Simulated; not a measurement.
Ce III, configuration [Xe] 4f(up 1.5, down 0.5) (fractional occupations, a model configuration).

All-electron calculation, scalar-relativistic Kohn-Sham, PBE, spin-polarised, spherical densities, finite nucleus; Fermi nuclear charge, rms radius 4.8771 fm. Program: a radial shooting solver on a logarithmic mesh with Libxc functionals.

Energy parts (eV):
part                      energy
total                 -241078.28
kinetic                255494.30
electron-nucleus      -583583.92
Hartree                 92705.29
exchange-correlation    -5693.95

Orbitals (lengths in bohr, moments of r in powers of bohr; r(max) is where P^2 peaks; r(90%) holds 90 % of the orbital's charge):
orbital,occ.,eigenvalue (eV),r(max),r(90%),<r^4>
1s down,1,-40273.10,0.01574,0.0443,1.776e-06
1s up,1,-40273.10,0.01574,0.0443,1.776e-06
2s down,1,-6453.380,0.08907,0.163,0.0002930
2s up,1,-6453.380,0.08907,0.163,0.0002930
2p down,3,-5780.697,0.07168,0.150,0.0002145
2p up,3,-5780.697,0.07168,0.150,0.0002145
3s up,1,-1393.389,0.2546,0.409,0.01191
3s down,1,-1393.173,0.2546,0.409,0.01190
3p up,3,-1179.404,0.2492,0.414,0.01244
3p down,3,-1179.189,0.2492,0.414,0.01243
3d up,5,-875.4091,0.2052,0.396,0.01033
3d down,5,-875.2418,0.2052,0.396,0.01032
4s up,1,-286.7158,0.5935,0.917,0.3083
4s down,1,-286.0635,0.5935,0.917,0.3081
4p up,3,-217.0504,0.6199,0.985,0.4067
4p down,3,-216.3860,0.6198,0.984,0.4064
4d up,5,-116.8483,0.6541,1.13,0.6965
4d down,5,-116.1676,0.6539,1.13,0.6967
5s up,1,-50.2500,1.388,2.22,10.47
5s down,1,-49.7641,1.390,2.22,10.60
5p up,3,-33.4071,1.571,2.61,20.01
5p down,3,-33.0209,1.575,2.62,20.34
4f up,1.5,-13.2171,0.7266,2.16,12.30
4f down,0.5,-12.6230,0.7268,2.21,13.49

The highest occupied level is 4f down at -12.623 eV. Spin moment in Bohr magnetons: 1. The electron density at the nucleus is 3.977e+05 e/bohr^3 (large components only). The density falls to 0.001 e/bohr^3 at r = 3.68 bohr. The spin density at the nucleus is -0.026 e/bohr^3 (1s 0.002, 2s -0.039, 3s -1.108, 4s -0.293, 5s 1.411).

Run time: the calculation behind this took 0.21 s of wall time on one thread (processor not recorded).
